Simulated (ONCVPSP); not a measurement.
## plutonium: one change to an ONCV potential, before and after

```
Element                 : Pu (Z = 94)
Generator               : ONCVPSP 4.0.1
Type                    : optimised norm-conserving Vanderbilt (ONCV)
Functional              : PBE
Relativity              : scalar-relativistic
Frozen core             : [Xe] 4f14 5d10
Valence charge          : 16
Reference configuration : 5f6 6s2 6p6 7s2
Partial waves           : 6s+7s: rc 2.00 bohr, ncon 5, nbas 8, qcut 5.1 1/bohr, 2 projectors; 6p: rc 2.80 bohr, ncon 5, nbas 10, qcut 4.6 1/bohr, 2 projectors, debl 0.9 Ha; d scattering state at 0.02 Ha: rc 2.25 bohr, ncon 4, nbas 9, qcut 3.7 1/bohr, 1 projector; 5f: rc 1.25 bohr, ncon 5, nbas 8, qcut 8.3 1/bohr, 2 projectors, debl 1.3 Ha
Local potential         : polynomial inside 1.15 bohr (lpopt 4, dvloc0 6 Ha)
Core correction         : Teter function fitted to the true core (icmod 2), fcfact 0.4
```

In the d channel the program set the typed energies aside and used 0.050 Ha.

Change: f: rc 1.12; local potential polynomial inside 1.12 bohr (lpopt 4, dvloc0 6 Ha).

Cutoffs: the cutoffs (Ha) at which the residual kinetic energy of the hardest occupied pseudo-wave falls to 1 and 0.1 mHa per electron; they do not see the model core or the augmentation charge, which bear on the density cutoff. Errors are all-electron minus pseudo energies relative to the spin-unpolarised reference configuration.

Question: Predict the effect on cutoff, ghosts and configuration errors.

Answer: The potential gets harder (149 Ha and 169 Ha → 184 Ha and 209 Ha); the errors of the 3 common tests hardly move; neither file shows a bound ghost. A smaller radius makes the pseudo-wave follow the all-electron one further in, where it bends more sharply, so more plane waves are needed.

| quantity | base | changed |
| --- | --- | --- |
| cutoff, loose | 149 Ha | 184 Ha |
| cutoff, tight | 169 Ha | 209 Ha |
| loose cutoff by channel | s 16 Ha, p 5.0 Ha, f 149 Ha | s 16 Ha, p 5.0 Ha, f 184 Ha |
| bound ghosts | none | none |
| GHOST(+) flags under 300 eV | s at 65.7 eV, p at 85.5 eV | s at 45.1 eV, p at 80.8 eV |
| tests with a reliable result | 3 of 4 | 3 of 4 |
| error for 5f6 6s2 6p6 7s1, meV [ΔE 6.33 eV] | -4.3 | -4.3 |
| error for 5f6 6s2 6p6 7s0, meV [ΔE 18.05 eV] | -12 | -12 |
| error for 5f6 6s2 6p6 7s1 7p1, meV [ΔE 3.01 eV] | -2.0 | -2.0 |
| s: phases at 2.02 bohr within 0.05 rad from the reference energy up to (Ha; the scan ends near 5) | 2.1 | 1.5 |
| p: phases at 2.85 bohr within 0.05 rad from the reference energy up to (Ha; the scan ends near 5) | 2.7 | 2.5 |
| d: phases at 2.28 bohr within 0.05 rad from the reference energy up to (Ha; the scan ends near 5) | 1.3 | 1.3 |
| rms error of d²Exc/dni dnj with the model core, mHa | 0.97 | 0.94 |

The phases are scanned on a grid, which can step over a narrow ghost, so a range of agreement may be shorter than given.

Time and hardware: of two timed runs behind this, the shorter took 5.4 s of wall time and the longer 5.5 s, on one thread (processor not recorded).
